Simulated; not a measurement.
The numbers below are computed, except where a source is named.
All-electron atom: Am3+ in [Rn] 5f6 (the NIST ground configuration). Code: a radial shooting solver on a logarithmic mesh with Libxc functionals. Model: Dirac Kohn-Sham, PBEsol, spin-unpolarised, spherical densities, point nucleus; open shells are shared between the two j in proportion to 2j + 1.

Spin-orbit splittings of the eigenvalues, e(l+1/2) - e(l-1/2), with zeta = 2 splitting/(2l+1) and mean radii in bohr:

| shell | occ. | splitting (eV) | zeta (eV) | <r> j=l-1/2 | <r> j=l+1/2 |
|---|---|---|---|---|---|
| 2p | 6 | 4497 | 2998 | 0.04333 | 0.05398 |
| 3p | 6 | 1045 | 696.6 | 0.1314 | 0.1505 |
| 3d | 10 | 207.9 | 83.18 | 0.1295 | 0.1351 |
| 4p | 6 | 277.0 | 184.6 | 0.3015 | 0.3389 |
| 4d | 10 | 50.34 | 20.14 | 0.3342 | 0.3452 |
| 4f | 14 | 13.48 | 3.852 | 0.3314 | 0.3367 |
| 5p | 6 | 68.33 | 45.55 | 0.6490 | 0.7287 |
| 5d | 10 | 10.19 | 4.075 | 0.8076 | 0.8354 |
| 5f | 6 | 1.278 | 0.3652 | 1.230 | 1.263 |
| 6p | 6 | 11.44 | 7.627 | 1.520 | 1.744 |

Run time: the run behind this took 0.26 s of wall time on one thread (processor not recorded).
